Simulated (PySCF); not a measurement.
C8H11 (doublet state).
Atom-mapped SMILES: `[CH3:1][CH2:2][C:3]1=[C:4][CH2:5][CH:6]=[CH:7][CH2:8]1` (hydrogens: H9, H10, H11 on C1; H12, H13 on C2; H14, H15 on C5; H16 on C6; H17 on C7; H18, H19 on C8)

Geometry (PBE0-D3(BJ)/def2-SVP, Å), atoms numbered from 1 in this order:
```xyz
19
C8H11 angstrom
C      2.6378    0.6171   -0.6415
C      1.8390   -0.3170    0.2493
C      0.3496   -0.1334    0.1795
C     -0.2694    0.7872   -0.5396
C     -1.7012    1.0880   -0.7028
C     -2.5178    0.1185    0.1152
C     -1.9725   -0.8390    0.8710
C     -0.5000   -1.0779    1.0079
H      2.4448    1.6692   -0.3828
H      3.7183    0.4342   -0.5445
H      2.3617    0.4850   -1.6985
H      2.1526   -0.1976    1.3036
H      2.0708   -1.3702    0.0041
H     -1.9268    2.1265   -0.3940
H     -2.0018    1.0327   -1.7662
H     -3.6071    0.2238    0.0707
H     -2.6320   -1.5053    1.4369
H     -0.2042   -0.9994    2.0728
H     -0.2614   -2.1240    0.7323
```

The hyperfine couplings belong to this conformer and change with its torsions.

Method used: PySCF, UKS B3LYP, IGLO-III on C, pcH-1 on H, non-relativistic, mean-field spin-orbit, GIAO. The structure is a single PBE0-D3(BJ)/def2-SVP conformer in the gas phase; no vibrational or solvent corrections. No stability test was run, so a lower SCF solution isn't excluded.

(1) Where do the isotropic ENDOR lines of H16, H14/H15, H12/H13, H17, H18/H19 and H9/H10/H11 fall at 338.3 mT, to first order?

(2) Which pairs are centred on the nuclear Larmor frequency, and which on half the coupling?

Results:

(1) ν± = |νn ± a/2|, one line for each electron-spin manifold; νn = |g_N| × 7.62259 MHz/T × B.

| nuclei | isotope | g_N | νn (MHz) | a_iso (MHz) | lower line (MHz) | upper line (MHz) |
| --- | --- | --- | --- | --- | --- | --- |
| H16 | 1H | 5.5857 | 14.40 | 21.82 | 3.49 | 25.32 |
| H14/H15 | 1H | 5.5857 | 14.40 | 18.47 | 5.17 | 23.64 |
| H12/H13 | 1H | 5.5857 | 14.40 | -9.70 | 9.55 | 19.25 |
| H17 | 1H | 5.5857 | 14.40 | 8.02 | 10.39 | 18.42 |
| H18/H19 | 1H | 5.5857 | 14.40 | -4.78 | 12.01 | 16.80 |
| H9/H10/H11 | 1H | 5.5857 | 14.40 | 1.55 | 13.63 | 15.18 |

(2) Centred on νn, since |a| < 2νn: H16, H14/H15, H12/H13, H17, H18/H19 and H9/H10/H11. No pair has |a| > 2νn.

Nuclei that the bonding pattern makes equivalent are averaged, as if the motion that swaps them (rotation, inversion, ring flip) were fast.

The PySCF run behind this (19 atoms in its input) took 3.2 min (wall time) on one thread (processor not recorded).
